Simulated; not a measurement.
The mean radii <r> (bohr) of the occupied orbitals of an atom or ion are listed with their occupations. Method: scalar-relativistic Kohn-Sham, exchange-only PBE, spin-unpolarised, spherical densities, finite nucleus; Fermi nuclear charge, rms radius of each element as measured or else 0.836 A^(1/3) + 0.57 fm; computed with a radial shooting solver on a logarithmic mesh with Libxc functionals.

orbital  occ.      <r>
1s          2  0.01124
2s          2  0.04712
2p          6  0.04576
3s          2   0.1222
3p          6   0.1295
3d         10   0.1187
4s          2   0.2615
4p          6   0.2876
4d         10   0.2969
4f         14   0.2851
5s          2   0.5253
5p          6   0.5998
5d         10   0.6880
6s          2    1.127
6p          4    1.399
5f         14   0.9173
7s          2    2.616
7p          2    3.409

Name the element and its charge.

Answer. Z = 104, rutherfordium, charge +2: Rf2+ in [Hg] 5f14 6p4 7s2 7p2. The 1s radius gives Z: for a bare nucleus <r> = (2 gamma + 1)/(2Z) with gamma = sqrt(1 - (Z/c)^2), 0.01107 bohr for Z = 104, and screening makes it slightly larger (0.01124 here). The occupations add up to 102, and the charge is Z minus that.

Time and hardware: the calculation behind this took 0.19 s on one thread of Intel Xeon Platinum 8488C. The host was shared, so the time is rough.
